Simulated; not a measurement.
The curium ion Cm+, 95 electrons, occupied as [Rn] 5f7 7s2.

Method: Dirac Kohn-Sham, OLYP, spin-unpolarised, spherical densities, finite nucleus; open shells fill j = l - 1/2 first; Fermi nuclear charge, rms radius 5.8153 fm; computed with a radial shooting solver on a logarithmic mesh with Libxc functionals.

Energy parts (hartree):
total: -31349.1817
kinetic: 39269.4941
electron-nucleus: -81684.0506
Hartree: 11593.4343
exchange-correlation: -528.0595

Orbitals (lengths in bohr, moments of r in powers of bohr; r(90%) holds 90 % of the orbital's charge):
orbital  occ.  eigenvalue (hartree)  r(90%)  small-component weight
1s1/2       2             -4717.048  0.0238                1.41e-01
2s1/2       2             -896.2368  0.0840                3.34e-02
2p1/2       2             -866.6524  0.0724                3.37e-02
2p3/2       4             -692.5447  0.0867                2.79e-02
3s1/2       2             -229.7019   0.204                1.16e-02
3p1/2       2             -215.9637   0.196                1.15e-02
3p3/2       4             -175.3886   0.223                9.85e-03
3d3/2       4             -153.5554   0.199                9.75e-03
3d5/2       6             -145.5168   0.206                9.33e-03
4s1/2       2             -60.27506   0.428                4.27e-03
4p1/2       2             -53.95268   0.429                4.17e-03
4p3/2       4             -43.13590   0.482                3.52e-03
4d3/2       4             -33.06274   0.486                3.31e-03
4d5/2       6             -31.09999   0.501                3.16e-03
4f5/2       6             -17.82240   0.501                2.82e-03
4f7/2       8             -17.29171   0.508                2.75e-03
5s1/2       2             -13.93902   0.866                1.43e-03
5p1/2       2             -11.39265   0.903                1.34e-03
5p3/2       4              -8.69508    1.02                1.10e-03
5d3/2       4              -4.94973    1.15                8.95e-04
5d5/2       6              -4.54657    1.19                8.43e-04
5f5/2       6              -0.55440    1.92                4.24e-04
5f7/2       1              -0.50256    1.98                4.04e-04
6s1/2       2              -2.32831    1.91                3.52e-04
6p1/2       2              -1.57129    2.15                2.84e-04
6p3/2       4              -1.12834    2.51                2.10e-04
7s1/2       2              -0.37097    5.09                5.02e-05

The highest occupied level is 7s1/2 at -10.095 eV. The density falls to 0.001 e/bohr^3 at r = 4.81 bohr. The electron density at the nucleus is 8.676e+06 e/bohr^3. Summed over all electrons, <r^2> = 78.66 bohr^2, which gives a Langevin (diamagnetic) susceptibility term of -62.3 x 10^-6 cm^3/mol.

The calculation behind this took 0.28 s of wall time on one thread (processor not recorded).
